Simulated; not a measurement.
CoCp(PH3)2 (C₅H₁₁CoP₂). Total charge 0; triplet. Geometry PBE0-D4/def2-SVP; atoms count from 1.

```csv
atom,x (Å),y (Å),z (Å)
Co1,-0.289,-0.059,-0.254
C2,-0.523,0.791,1.792
C3,-0.608,1.815,0.807
C4,0.653,1.917,0.155
C5,1.498,0.910,0.696
C6,0.773,0.217,1.703
H7,-1.311,0.507,2.490
H8,-1.470,2.460,0.632
H9,0.921,2.642,-0.613
H10,2.535,0.723,0.417
H11,1.163,-0.589,2.325
P12,0.529,-0.315,-2.339
H13,1.711,0.410,-2.665
H14,-0.203,0.094,-3.498
H15,0.955,-1.549,-2.923
P16,-1.316,-2.021,0.173
H17,-0.963,-3.293,-0.378
H18,-2.717,-2.203,-0.050
H19,-1.338,-2.456,1.528
```

Question: Estimate the Mulliken populations from the PBE0/def2-TZVP orbitals of the program.

Answer: 
```csv
atom,charge (e),spin (α − β),d electrons
Co1,0.22,1.79,7.83
C2,-0.16,0.04,–
C3,-0.23,0.04,–
C4,-0.16,0.04,–
C5,-0.18,0.03,–
C6,-0.19,0.03,–
H7,0.11,0.00,–
H8,0.11,0.00,–
H9,0.11,0.00,–
H10,0.10,0.00,–
H11,0.10,0.00,–
P12,-0.17,0.03,–
H13,0.09,0.00,–
H14,0.08,0.00,–
H15,0.08,-0.01,–
P16,-0.17,0.03,–
H17,0.08,-0.01,–
H18,0.08,0.00,–
H19,0.09,0.00,–
```
Mulliken values depend strongly on the basis.

Question: Where does the spin sit?

Answer: Summed by element: Co 1.79, C 0.17, H -0.03, P 0.07, of 2 unpaired in all. Largest on single atoms: Co1 1.79, C2 0.04, C3 0.04.

Question: And the Mayer bond orders between heavy atoms (over 0.3)?

Answer: Co1–C3 0.32 (2.18 Å); Co1–P12 0.74 (2.25 Å); Co1–P16 0.74 (2.26 Å); C2–C3 1.26 (1.42 Å); C2–C6 1.26 (1.42 Å); C3–C4 1.26 (1.42 Å); C4–C5 1.26 (1.42 Å); C5–C6 1.28 (1.42 Å).
